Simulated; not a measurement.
Reactions of B2F3H, SMILES `FBB(F)F`.

Isolated molecules relaxed with PBE0-D4/def2-TZVP; ΔE leaves out vibrations. CCSD(T)/CBS adds triple-zeta CCSD(T) − MP2 to the extrapolated MP2 energy (def2 sets, frozen cores). This one scheme is used for every species, atoms too. DFT in def2-TZVPP. B3LYP here is the variant with VWN-RPA as its local correlation; programs differ in this. No spin–orbit coupling; open shells (•) take unrestricted orbitals. Spin–orbit coupling would lower the free atoms: a little for B, F. Bonds to Ge are less sure, by a few kJ/mol each and by 10 to 20 or more in all where they break to atoms, as the def2 sets lack core-valence functions. Scalar relativity is left out up to krypton. Each species was taken in one conformer, which may not be the lowest.

```tsv
reaction	ωB97M-V (kJ/mol)	B3LYP-D4 (kJ/mol)
`FBB(F)F` + `B[SiH2]C` → `B[SiH](C)BF` + `FBF`	-13	-14
`FBB(F)F` + `CN[CH2][GeH3]` → `CNB(F)F` + `FB[CH2][GeH3]`	-261	-256
`FBB(F)F` + trimethylsilanol → `C[Si](C)(C)OBF` + `FBF`	-199	-199
`FBB(F)F` + `C=NC[SiH3]` → `FB(F)C[SiH3]` + `C=NBF`	-215	-211
`FBB(F)F` + BH₃ → `BB(F)BF` + H–F	186	183
`FBB(F)F` + CH₃NH₂ → `CNB(F)F` + `BF`	-157	-155
`FBB(F)F` + `C[CH2][AlH2]` → `C[CH]([AlH2])BF` + `FBF`	-78	-73
`FBB(F)F` → 2 B• + 3 F• + H•	2657	2645
`FBB(F)F` + H₂ → `FBBF` + H–F	150	149
`FBB(F)F` + `O[SiH2][CH2][GeH3]` → `FB[CH2][GeH3]` + `O[SiH2]B(F)F`	-23	-24
```

Task: Give the CCSD(T)/CBS values in the same order. (Best estimate.)

Result: The calculation gave: -15, -256, -197, -206, 180, -153, -76, 2634, 142, -21 kJ/mol.

Largest T1 diagnostic: 0.014, for `BB(F)BF`.

Wall-clock times of runs on species here (2 to 17 atoms): PBE0-D4/def2-TZVPP single point (23 runs), 0.05 to 9 s each on 2 to 4 threads, plus one NVIDIA H100 GPU for one of the runs; PBE0-D4/def2-TZVP vibrational analysis (18 runs), 0.15 s to 4.9 min each on 2 to 4 threads, plus one NVIDIA H100 GPU for one of the runs. They ran on various AMD EPYC and Arm Neoverse processors (where recorded). Some hosts and some GPUs were shared, and the program was a development build.
